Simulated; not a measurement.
Q: All-electron atom: the thorium ion Th4+ in [Xe] 4f14 5d9.75 6s2 6p6 7p0.25 (fractional occupations, a model configuration). Calculated with a radial shooting solver on a logarithmic mesh with Libxc functionals: Dirac Kohn-Sham, PBEsol, spin-unpolarised, spherical densities, point nucleus; open shells fill j = l - 1/2 first.

Spin-orbit splittings of the eigenvalues, e(l+1/2) - e(l-1/2), with zeta = 2 splitting/(2l+1) and mean radii in bohr:

shell  occ.  splitting (eV)  zeta (eV)  <r> j=l-1/2  <r> j=l+1/2
2p        6            3433       2289      0.04746      0.05742
3p        6           786.3      524.2       0.1430       0.1610
3d       10           161.3      64.52       0.1390       0.1444
4p        6           202.8      135.2       0.3303       0.3665
4d       10           37.49      15.00       0.3643       0.3753
4f       14           9.561      2.732       0.3676       0.3731
5p        6               ?          ?       0.7277       0.8064
5d     9.75           6.914      2.766       0.9099       0.9378
6p        6           8.675      5.783        1.662        1.846
6d        0          0.9693     0.3877        2.369        2.434
7p     0.25           2.091      1.394        3.531        3.836

Estimate the 5p splitting.

A: 46.74 eV (zeta = 31.16 eV).

Timing: the calculation behind this took 0.28 s on one thread (processor not recorded).
